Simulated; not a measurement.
The numbers below are computed, except where a source is named.
The radium ion Ra56+, configuration [Ar] 3d10 4s2 4p2 (the NIST ground configuration).

Code: a radial shooting solver on a logarithmic mesh with Libxc functionals. Model: Dirac Kohn-Sham, PBEsol, spin-unpolarised, spherical densities, point nucleus; open shells fill j = l - 1/2 first.

Energy parts (eV):
total: -613583.78
kinetic: 748828.27
electron-nucleus: -1460239.60
Hartree: 106235.86
exchange-correlation: -8408.30

Orbitals (lengths in bohr, moments of r in powers of bohr):
| orbital | occ. | eigenvalue (eV) | <1/r> | small-component weight |
|---|---|---|---|---|
| 1s1/2 | 2 | -107219.2 | 113.8 | 1.15e-01 |
| 2s1/2 | 2 | -22277.92 | 28.54 | 2.70e-02 |
| 2p1/2 | 2 | -21579.83 | 28.43 | 2.70e-02 |
| 2p3/2 | 4 | -18493.33 | 21.69 | 2.33e-02 |
| 3s1/2 | 2 | -7765.445 | 10.61 | 9.50e-03 |
| 3p1/2 | 2 | -7459.155 | 10.51 | 9.43e-03 |
| 3p3/2 | 4 | -6727.310 | 8.735 | 8.38e-03 |
| 3d3/2 | 4 | -6252.355 | 8.615 | 8.22e-03 |
| 3d5/2 | 6 | -6098.123 | 8.243 | 7.95e-03 |
| 4s1/2 | 2 | -3792.943 | 5.151 | 4.33e-03 |
| 4p1/2 | 2 | -3658.651 | 5.073 | 4.25e-03 |
| 4p3/2 | 0 | -3406.590 | 4.455 | 3.92e-03 |
| 4d3/2 | 0 | -3204.517 | 4.343 | 3.76e-03 |
| 4d5/2 | 0 | -3150.847 | 4.212 | 3.68e-03 |
| 5s1/2 | 0 | -2244.597 | 3.030 | 2.47e-03 |

The highest occupied level is 4p1/2 at -3658.7 eV. The density falls to 0.001 e/bohr^3 at r = 0.78 bohr. Summed over all electrons, <r^2> = 0.9110 bohr^2, which gives a Langevin (diamagnetic) susceptibility term of -0.722 x 10^-6 cm^3/mol. For comparison, the ionisation energy in NIST's Atomic Spectra Database is 3682 eV (theoretical). In exact Kohn-Sham theory the highest level is minus the ionisation energy, but local and semilocal functionals leave it too shallow, through self-interaction and a potential that decays too fast; potentials with the right tail come closer.

Beside tabulated values, note that spin-unpolarised runs miss the spin-polarisation part of the exchange energy of open shells.

Run time: the calculation behind this needed 0.14 s on one thread (processor not recorded).
